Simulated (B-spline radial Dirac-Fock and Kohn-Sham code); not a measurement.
**Width and fluorescence yield of the M3 (3p3/2) hole, Am to Db**

Level of theory: a relativistic independent-particle model: LDA orbitals of the hole state, radiative multipoles to third order, Auger rates from the Coulomb interaction with a continuum orbital, Dirac-Fock energies; a radial atomic solver. Free neutral atoms. Recommended widths: Campbell and Papp (2001); yields: xraylib tables.

```
  Z  element  Γ (eV)  recommended Γ       ω  Coster-Kronig yield
 95       Am    11.3              –  0.0150                0.755
 96       Cm    11.5              –  0.0158                0.751
 97       Bk    11.6              –  0.0166                0.748
 98       Cf    11.8              –  0.0174                0.745
 99       Es    12.0              –  0.0182                0.743
100       Fm    12.2              –  0.0190                0.741
101       Md    12.4              –  0.0197                0.740
102       No    12.6              –  0.0206                0.737
103       Lr       ?              ?       ?                    ?
104       Rf    13.1              –  0.0223                0.733
105       Db    13.4              –  0.0232                0.732
```

Task: What does the model give for Lr?

Result: Γ = 12.8 eV, ω = 0.0215, Coster-Kronig yield 0.735.

Values without a named source are computed, but for edge energies of neutral atoms, which are taken from tables.
